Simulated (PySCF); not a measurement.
# Structure elucidation problem

An unknown has the formula C9H12O. Its calculated NMR data are:

1H NMR (400 MHz, computed): δ 7.89 (m, 1H), 6.20 (d, 1H), 2.63 (m, 1H), 2.32 (m, 1H), 2.24 (m, 1H), 2.19 (m, 1H), 2.05 (m, 1H), 1.95 (m, 1H), 1.85 (m, 1H), 1.83 (m, 1H), 1.81 (m, 1H), 1.76 (m, 1H).

13C{1H} NMR (computed): δ 211.0 (C), 175.2 (CH), 141.1 (CH), 54.5 (CH), 41.9 (CH), 41.1 (CH2), 28.2 (CH2), 27.0 (CH2), 17.0 (CH2).

[PySCF 2.14: geometry: GFN2-xTB; PBE0/pcSseg-1 with gauge-including orbitals; isolated molecule; relativity neglected; single conformer]

Referencing at the same level of theory: TMS for 1H (σref 31.72), 13C (σref 186.93).

Choose the structure that fits.
A. CCc1ccccc1OC
B. C=CO/C=C(/C)C(=C)C=C
C. O=C1C=C[C@@H](C2CCC2)C1
D. CCOc1ccccc1C

## Answers

C. 

1. The formula gives 4 degrees of unsaturation (2 rings in the answer).
2. 9 carbon signals for 9 carbons: no two carbons are equivalent.
3. Carbon types of the structure: 1 × C, 4 × CH, 4 × CH2, which accounts for all hydrogens.
4. δC 211.0: ketone carbonyl carbon; low-lying n→π* states of the double bond to the heteroatom give a large paramagnetic term (-275 ppm).
5. δC 175.2: β carbon of a C=C–C=O unit; conjugation with the carbonyl draws π density from the β position.
6. δC 141.1: α carbon of a C=C–C=O unit; the olefinic region.
7. δH 6.20: hydrogen on an α carbon of a C=C–C=O unit; olefinic region.
8. δH 2.32, 1.76: hydrogen on an sp3 CH2 α to a carbonyl; α to C=O.

The others: CCc1ccccc1OC would give 7 signals for carbon-bound and other non-exchanging H, not 12; C=CO/C=C(/C)C(=C)C=C would give 10 signals for carbon-bound and other non-exchanging H, not 12; CCOc1ccccc1C would give 7 signals for carbon-bound and other non-exchanging H, not 12.

Shifts are as computed. Against solution values, carbons near 30 ppm lie about +3 ppm off and those near 130 ppm about +5 ppm. Of 1211 compounds with measured shifts, 218 miss one by over three times the rms of a fit or turn the order of signals round; such compounds aren't used in these exercises. Multiplicities follow the n + 1 count of equivalent neighbours, as no J values were calculated; m marks all less simple cases, F and P coupling included.

Timing: 4 timed runs behind this (PBE0/pcSseg-1 NMR shielding; inputs of 22 atoms) needed 57 s to 2.6 min of wall time each, on one thread of Arm Neoverse V1 (where recorded). Some hosts were shared with other jobs.
